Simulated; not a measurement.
A nudged elastic band was laid between two geometries of H2S + H4Sn (8 atoms, charge 0, multiplicity 1).

Level of theory: RKS PBE0-D4/def2-SVP.

```
movable images  : 7
climbing image  : yes
spring          : 5.0 eV/Å²
optimiser       : quadratic models (default)
start path      : through a guess of the saddle point
force threshold : 0.05 eV/Å
iteration limit : 60
end points      : relaxed
```

Initial state:

```xyz
8
Properties=species:S:1:pos:R:3
Sn 0.391 0.058 -0.183
H 0.376 -0.059 1.524
H 2.018 -0.055 -0.723
H -0.256 1.557 -0.682
H -0.498 -1.237 -0.861
S -3.212 0.137 1.153
H -3.207 -1.174 0.829
H -2.598 -0.100 2.332
```

Final state:

```xyz
8
Properties=species:S:1:pos:R:3
Sn -0.336 0.264 -0.664
H -0.592 -1.437 3.194
H 0.960 1.192 -0.048
H -0.666 0.662 -2.299
H -0.049 -1.418 -0.506
S -2.234 0.877 0.726
H -3.046 -0.064 0.194
H -1.023 -0.949 2.793
```

(1) Which bonds break or form, and what moves?

(2) Give the energies along the band, and the barrier.

(3) What is the geometry of the highest image?

The band took 23 iterations and about 7 core-minutes.

## Answers

(1) Bonds broken: Sn1–H2, S6–H8. Bonds formed: Sn1–S6, H2–H8. H2S + H4Sn becomes H2 + H4SSn.

(2) The forces met the threshold. The highest image is number 2 of 0 to 8, 1.72 eV above the first end and 1.99 eV above the last; the last end lies 0.27 eV below the first. Beside the main top the profile has a ripple of under 15 meV (maxima at images 2, 6), which may be a very shallow well or noise. Neighbouring images differ by up to 1.6 eV, so the band resolves the path poorly. A vibrational analysis at the climbing image gives 2 clearly imaginary modes (1311i, 87i cm⁻¹): a point of higher order, so a lower path passes nearby. The orbitals stay closed-shell, which can raise the energy where a bond breaks towards radicals; this wasn't checked here.

```json
{"image": "0", "path coordinate (Å)": "0.00", "energy (eV)": "0.00", "Sn1–H2 (Å)": "1.71", "S6–H8 (Å)": "1.35", "Sn1–S6 (Å)": "3.84"}
{"image": "1", "path coordinate (Å)": "1.13", "energy (eV)": "0.13", "Sn1–H2 (Å)": "1.72", "S6–H8 (Å)": "1.35", "Sn1–S6 (Å)": "3.51"}
{"image": "2", "path coordinate (Å)": "2.26", "energy (eV)": "1.72", "Sn1–H2 (Å)": "2.04", "S6–H8 (Å)": "1.73", "Sn1–S6 (Å)": "2.80"}
{"image": "3", "path coordinate (Å)": "3.34", "energy (eV)": "0.19", "Sn1–H2 (Å)": "2.77", "S6–H8 (Å)": "2.35", "Sn1–S6 (Å)": "2.48"}
{"image": "4", "path coordinate (Å)": "4.41", "energy (eV)": "-0.25", "Sn1–H2 (Å)": "3.72", "S6–H8 (Å)": "2.83", "Sn1–S6 (Å)": "2.43"}
{"image": "5", "path coordinate (Å)": "5.49", "energy (eV)": "-0.26", "Sn1–H2 (Å)": "4.62", "S6–H8 (Å)": "3.22", "Sn1–S6 (Å)": "2.43"}
{"image": "6", "path coordinate (Å)": "6.56", "energy (eV)": "-0.25", "Sn1–H2 (Å)": "4.31", "S6–H8 (Å)": "3.02", "Sn1–S6 (Å)": "2.43"}
{"image": "7", "path coordinate (Å)": "7.64", "energy (eV)": "-0.26", "Sn1–H2 (Å)": "4.19", "S6–H8 (Å)": "3.02", "Sn1–S6 (Å)": "2.43"}
{"image": "8", "path coordinate (Å)": "8.71", "energy (eV)": "-0.27", "Sn1–H2 (Å)": "4.22", "S6–H8 (Å)": "3.01", "Sn1–S6 (Å)": "2.43"}
```

(3) 
```xyz
8
Properties=species:S:1:pos:R:3
Sn -0.204 0.060 -0.202
H -0.235 -0.227 1.817
H 1.504 -0.014 0.079
H -0.512 1.575 -0.934
H -0.664 -1.357 -1.037
S -2.724 0.244 1.015
H -2.951 -1.082 0.876
H -1.198 -0.071 1.775
```

Time of the run: 7.4 min on 1 thread of Arm Neoverse V1, with other jobs on the host, peak memory 0.15 GiB.
